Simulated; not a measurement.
The mendelevium ion Md3+, 98 electrons, occupied as [Rn] 5f12. Calculated with a radial shooting solver on a logarithmic mesh with Libxc functionals: scalar-relativistic Kohn-Sham, PW91, spin-polarised, spherical densities, finite nucleus; open shells are filled with parallel spins first (spin-orbit coupling, left out, can overturn this in heavy ions); Fermi nuclear charge, rms radius 5.89 fm (estimated from 0.836 A^(1/3) + 0.57 fm).

Local quantities along the radius. ELF = 1/(1 + alpha^2) is the electron localisation function; alpha = (tau - tau_W)/tau_unif compares the Pauli kinetic energy density with that of the uniform gas (summed over spins). tau is taken from the large components.

```
   r/bohr * ELF (the largest magnitude, 1, reaches the edge; | marks zero)
0.0007712 |                                                      *
 0.001029 |                                                      *
 0.001383 |                                                      *
 0.001845 |                                                      *
  0.00248 |                                                      *
 0.003308 |                                                      *
 0.004447 |                                                     *
 0.005931 |                                                    *
 0.007975 |                                                *
  0.01064 |                                   *
  0.01419 |                    *
  0.01907 |                   *
  0.02544 |                                *
   0.0342 |                                        *
  0.04562 |                                  *
  0.06133 |                   *
   0.0818 |                          *
     0.11 |                                      *
   0.1467 |                         *
   0.1972 |                     *
    0.263 |                                      *
   0.3536 |                            *
   0.4717 |                 *
   0.6341 |                                  *
   0.8458 |                           *
    1.137 |                         *
    1.517 |                             *
    2.039 |                    *
     2.72 |   *
    3.656 *
    4.877 *
```

On this mesh the ELF has minima near r = 0.017, 0.061, 0.17, 0.47, 0.98 bohr, which separate the shells, and maxima near 0.034 (0.75), 0.11 (0.70), 0.26 (0.70), 0.63 (0.64), 1.5 (0.54).

Timing: the run behind this took 0.46 s (wall time) on one thread (processor not recorded).
